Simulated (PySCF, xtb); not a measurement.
Ge(H)2(Cl)(Et) (C₂H₇ClGe), SMILES [CH2](C)[GeH2][Cl].

GFN2-xTB run with xtb 6.7.1 at its own geometry gives an orbital gap of 7.43 eV and a dipole moment of 2.09 D.

Geometry optimised at PBE0-D3(BJ)/def2-SVP. Other conformers were not sampled.

**Question.** What does PySCF with B3LYP/def2-TZVP give? (An estimate is asked for; the answer gives what the named calculation found.)

**Answer.** gap 7.86 eV (levels -8.04 and -0.18 eV), dipole 2.49 D.
